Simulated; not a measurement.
Reaction (formal exchange of groups at the Al–C bond): `[CH3][AlH][CH2][TeH]` + `C=C(Cl)I` → `C=[C](Cl)[AlH][CH3]` + `[TeH]CI`

Isolated molecules relaxed with PBE0-D4/def2-TZVP; ΔE leaves out vibrations. CBS: MP2 limit from def2 TZ/QZ plus the TZ coupled-cluster correction, frozen cores. Functionals use def2-TZVPP. B3LYP here is the variant with VWN-RPA as its local correlation; programs differ in this. def2 core potentials past Kr. For I, Te outer-core shells are correlated without core-valence functions, which leaves a few kJ/mol of doubt a bond. Each species was taken in one conformer, which may not be the lowest. Close contacts that the SMILES don't draw, and that count in the energies: Te···Al 2.86 Å in `[CH3][AlH][CH2][TeH]`.

Problem. Is it downhill or uphill in electronic energy at CCSD(T)/CBS, and by how much? (Estimate.)

Solution. Computed: Uphill: ΔE = +2.5 kcal/mol.

Problem. What do these levels give: r2SCAN-D4, PBE0-D4, B3LYP-D4, ωB97X-V, ωB97M-V, r2SCAN, PBE0, B3LYP, HF/def2-QZVPP, HF/CBS(def2), MP2/CBS(def2), CCSD/CBS(def2)? (An estimate is asked.)

Solution. The calculation gave: r2SCAN-D4 3.8, PBE0-D4 3.4, B3LYP-D4 1.0, ωB97X-V 1.2, ωB97M-V 1.8, r2SCAN 3.7, PBE0 2.9, B3LYP 0.1, HF/def2-QZVPP -4.2, HF/CBS(def2) -4.2, MP2/CBS(def2) 3.5, CCSD/CBS(def2) 1.4 kcal/mol.

Largest T1 diagnostic among the species: 0.011.

In def2-TZVPP, CCSD(T) changes the Hartree–Fock value by +6.5 kcal/mol (the triples alone add +1.1 kcal/mol) and MP2 changes it by +7.5 kcal/mol. The D4 term adds +1.0 kcal/mol with B3LYP and +0.5 kcal/mol with PBE0; it sums over pairs of atoms, weighted by their polarisabilities, and B3LYP, whose exchange is more repulsive, gets the larger term.

Wall times of runs on species here (6 to 11 atoms): PBE0-D4/def2-TZVPP single point (4 runs), 1.1 to 3.6 s each; r2SCAN-D4/def2-TZVPP single point (4 runs), 1.8 to 6 s each; wB97X-V/def2-TZVPP single point (4 runs), 3 to 9.5 s each; wB97M-V/def2-TZVPP single point (4 runs), 4.3 to 14 s each; PBE0-D4/def2-TZVP relaxation (4 runs), 11 to 32 s each; CCSD(T)/def2-TZVPP single point (4 runs), 33 s to 3.5 min each. They ran on 2 to 4 threads of AMD EPYC 9R45 or Arm Neoverse V1. The hosts were shared, so the times are rough. The program was a development build.
